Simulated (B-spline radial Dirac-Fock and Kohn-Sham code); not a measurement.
**L-shell conversion coefficients of Cf against transition energy**

Model: a Dirac-Hartree-Slater potential of the neutral atom with a Latter tail (no hole, which puts coefficients of high multipoles low close above an edge), finite nucleus with surface currents. Program: a radial atomic solver. Subshells within 1 keV of threshold and pair formation are left out.

```
energy (keV)       E3       M1       M2       M3        M4        M5
          50    18200     49.4     2030   102000  3.02e+06  5.87e+07
        52.6    13700     42.6     1610    74500  2.09e+06  3.98e+07
        56.1     9530     35.2     1200    50000  1.32e+06  2.43e+07
        61.5     5680     26.9      797    28500    685000  1.20e+07
        69.5     2870     18.8      462    13600    289000  4.70e+06
        73.7     2070     15.8      357     9560    192000  3.00e+06
        74.4     1960     15.4      342     9030    179000  2.79e+06
        85.3      918     10.3      188     4030     69600    986000
         100      383     6.52     95.3     1610     23600    297000
         102      343     6.15     87.6     1440     20700    256000
         115      179     4.35     52.9      733      9300    105000
         124      119     3.50     38.6      483      5670     60300
         173     20.4     1.35     10.1     82.2       685      5510
         200     9.65    0.893     5.72     39.5       284      2020
         261     2.56    0.421     2.10     10.9      60.5       341
         500    0.136   0.0696    0.221    0.663      2.10      6.92
        1000   0.0114   0.0106   0.0267   0.0550     0.114     0.238
        1640  0.00287  0.00274  0.00680   0.0120    0.0205    0.0346
        1830  0.00218  0.00203  0.00508  0.00881    0.0145    0.0236
        1960  0.00185  0.00168  0.00424  0.00726    0.0118    0.0187
        2000  0.00176  0.00159  0.00402  0.00687    0.0111    0.0175
```

Q: How fast do they fall between 1830 and 2000 keV?

A: As powers of the energy: E3 E^-2.42, M1 E^-2.77, M2 E^-2.63, M3 E^-2.80, M4 E^-3.06, M5 E^-3.36.

Values without a named source are computed, but for edge energies of neutral atoms, which are taken from tables.
